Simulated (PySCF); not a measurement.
# Mayer bond orders and bond lengths

Compound: C₆H₁₅ClSi₂.
SMILES with atom numbers: `[SiH3:1][CH2:2][CH2:3][SiH2:4][C@@H:5]([Cl:6])[CH:7]1[CH2:8][CH2:9]1` (hydrogens: H10, H11, H12 on Si1; H13, H14 on C2; H15, H16 on C3; H17, H18 on Si4; H19 on C5; H20 on C7; H21, H22 on C8; H23, H24 on C9)

Geometry (GFN2-xTB, Å), atoms numbered from 1 in this order:
```xyz
24
C6H15ClSi2 angstrom
Si     3.3973   -1.2329   -0.5701
C      2.8771    0.5487   -0.1635
C      1.3714    0.8109   -0.2270
Si     0.3803    0.0392    1.1947
C     -1.4331    0.6583    1.0873
Cl    -1.3957    2.4451    1.3141
C     -2.1194    0.3393   -0.2049
C     -2.7652   -1.0054   -0.3637
C     -3.6139    0.2249   -0.2660
H      4.8603   -1.2890   -0.6161
H      2.8593   -1.6034   -1.8820
H      2.9028   -2.1606    0.4476
H      3.3781    1.2190   -0.8681
H      3.2472    0.8213    0.8265
H      0.9894    0.4543   -1.1866
H      1.2005    1.8918   -0.2125
H      0.3220   -1.4254    1.1115
H      0.9011    0.4656    2.4965
H     -2.0249    0.2819    1.9226
H     -1.6257    0.7567   -1.0739
H     -2.7429   -1.6756    0.4823
H     -2.6852   -1.5058   -1.3163
H     -4.1210    0.5750   -1.1521
H     -4.1715    0.3857    0.6443
```

Bond orders from the PBE0/pcSseg-1 density (PySCF). Geometry: GFN2-xTB, one conformer, isolated molecule.

Problem. Where do the orders between heavy atoms depart from those drawn in the SMILES?

Solution. The largest departure is 0.186, at Si4–C5 (drawn single, 0.814). Drawn single, order below 0.88: Si4–C5 (0.814).

Problem. Set the Mayer orders of the bonds between heavy atoms beside their lengths.

Solution. 
```tsv
bond	drawn as	length (Å)	Mayer order
Si1–C2	single	1.900	0.927
C2–C3	single	1.530	1.034
C3–Si4	single	1.897	0.919
Si4–C5	single	1.919	0.814
C5–Cl6	single	1.802	0.977
C5–C7	single	1.498	0.977
C7–C8	single	1.500	0.939
C8–C9	single	1.498	0.980
C9–C7	single	1.500	0.954
```

By pair of heavy elements: C–Si: lowest Si4–C5 (0.814, 1.919 Å), highest Si1–C2 (0.927, 1.900 Å). C–C: lowest C7–C8 (0.939, 1.500 Å), highest C2–C3 (1.034, 1.530 Å); in 4 of the 10 pairs the longer bond (by over 0.003 Å) has the higher order (by 0.02 or more).

Problem. And the bonds to hydrogen?

Solution. H–Si: 0.94 to 0.95 (5 bonds); C–H: 0.93 to 0.96 (10 bonds).

Problem. Sum the orders of all bonds at each heavy atom with more than one neighbour and set the sums beside the valence in the SMILES.

Solution. Si1 3.758 (drawn 4), C2 3.852 (drawn 4), C3 3.830 (drawn 4), Si4 3.626 (drawn 4), C5 3.700 (drawn 4), C7 3.813 (drawn 4), C8 3.828 (drawn 4), C9 3.842 (drawn 4). Orders between atoms that aren't bonded are not in these sums.

For a closed shell the Mayer order of atoms A and B is Σ (PS)μν (PS)νμ over the basis functions μ on A and ν on B, with P the density and S the overlap matrix.

The PBE0/pcSseg-1 NMR shielding run behind this (24 atoms in its input) took 69 s of wall time on one thread of Arm Neoverse V2, with a peak memory of 1.1 GiB. The host was shared with other jobs.
